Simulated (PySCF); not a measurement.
# Telling isomers of C4H13FOSi3 apart by NMR

[PySCF: NMR shieldings at PBE0/pcSseg-1/GIAO; coordinates at the GFN2-xTB level; no relativistic terms; one averaged value for each set of equivalent atoms; one conformer; in vacuum]

References, each an isolated molecule treated in the same way: TMS for ¹H and ¹³C. Splittings of carbon signals by F and P are missing where no couplings were computed. Where no couplings were computed, multiplicities follow the n + 1 count of equivalent neighbours, and m marks all less simple cases (inequivalent or close neighbours, rings, F or P nearby). Shifts are as computed. Against solution values, carbons near 30 ppm lie about +3 ppm off and those near 130 ppm about +5 ppm. Of 1211 compounds with measured shifts, 218 miss one by over three times the rms of a fit or turn the order of signals round; such compounds aren't used in these exercises.

(1) Tabulate the signals of `CC[SiH2]O/C([SiH3])=C/[SiH2]F`, `CO[SiH2]/C(=C\F)[SiH2][SiH2]C` and their relative energies.

(2) What is the quickest way to tell CC[SiH2]O/C([SiH3])=C/[SiH2]F from CO[SiH2]/C(=C\F)[SiH2][SiH2]C?

## Answers

(1) 
| SMILES | carbon types | δC | δH | E rel. (kcal/mol) |
| --- | --- | --- | --- | --- |
| CC[SiH2]O/C([SiH3])=C/[SiH2]F | 1×C 1×CH 1×CH2 1×CH3 | 175.1, 115.8, 8.6, 6.8 | 5.56 (m, 2H), 5.39 (m, 1H), 4.98 (t, 2H), 3.95 (s, 3H), 1.13 (m, 2H), 1.02 (m, 3H) | 0.0 |
| CO[SiH2]/C(=C\F)[SiH2][SiH2]C | 1×C 1×CH 2×CH3 | 169.5, 107.6, 53.7, -9.7 | 7.20 (m, 1H), 5.13 (s, 2H), 4.25 (t, 2H), 3.98 (m, 2H), 3.75 (s, 3H), 0.33 (t, 3H) | 30.9 |

Energies are electronic energies at PBE0/pcSseg-1 on these geometries, without zero-point or thermal terms, each for the one conformer computed, which needn't be the lowest.

(2) Both give the same number of carbon signals, but DEPT or the intensities differ. The first has an alkene carbon bearing oxygen (C) at 175.1 ppm, the second a fully substituted alkene carbon (C) at 107.6 ppm. Their most deshielded carbons lie at 175.1 and 169.5 ppm. In the proton spectra the most deshielded non-exchanging signals are 5.56 (m, 2H) and 7.20 (m, 1H).

Time and hardware: of two timed runs behind this (PBE0/pcSseg-1 NMR shielding; inputs of 22 atoms), the shorter took 51 s of wall time and the longer 76 s, on one thread of Arm Neoverse V1. The hosts were shared with other jobs.
